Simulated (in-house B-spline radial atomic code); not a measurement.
# Ionising the americium ion Am²⁺ with different functionals

Computed with a radial B-spline atomic code at the basis-set limit: scalar-relativistic (spin-free X2C) Hamiltonian, Fermi nucleus of rms radius 5.9048 fm, spin-polarised at highest spin, spherical fractional occupations for the functionals, and exact exchange of hybrids averaged over the configuration. The ionisation energy is the difference of two self-consistent energies, [Rn] 5f7 → [Rn] 5f6, without Breit or QED terms; ε is the level of the shell that loses the electron (its least bound occupied spin orbital). There is no spin-orbit coupling in this Hamiltonian.

```csv
method,rung,ΔSCF (eV),-ε(5f) (eV)
PBE0,global hybrid,23.48,19.09
B3LYP,global hybrid,23.46,18.62
TPSSh,global hybrid,23.63,17.87
BHandHLYP,global hybrid,22.86,20.75
r2SCAN0,global hybrid,23.60,19.20
B97-1,global hybrid,?,?
HSE06,range-separated hybrid,23.47,18.67
wB97X,range-separated hybrid,23.21,21.42
CAM-B3LYP,range-separated hybrid,?,?
LC-wPBE,range-separated hybrid,23.35,21.76
```

Task: What does CAM-B3LYP give?

Result: ΔSCF 23.30 eV, and -ε(5f) = 20.40 eV.

Task: What does B97-1 give?

Result: ΔSCF 23.42 eV, and -ε(5f) = 18.66 eV.

Task: Among the functionals, which spreads more, the ΔSCF values or the orbital energies?

Result: The orbital energies: ΔSCF values span about 0.77 eV and the orbital energies 3.88 eV; here energy differences depend much less on the functional than eigenvalues do.

Task: How do they compare with the NIST value?

Result: NIST lists 21.7 eV ± 0.4 (semi-empirical, ground level to ground level). Errors run from +1.16 to +1.93 eV. The correlated functionals all miss on the same side by more than they spread, so the cause is common to them (spin-orbit coupling, Breit-QED terms, multiplet and fine-structure energies, or a listed next ion that isn't the cheapest removal here) and closeness doesn't rank the functionals.

Cost: 10 timed runs behind this needed 1.4 to 12 s of wall time each (median 1.8 s), on one thread (processor not recorded).
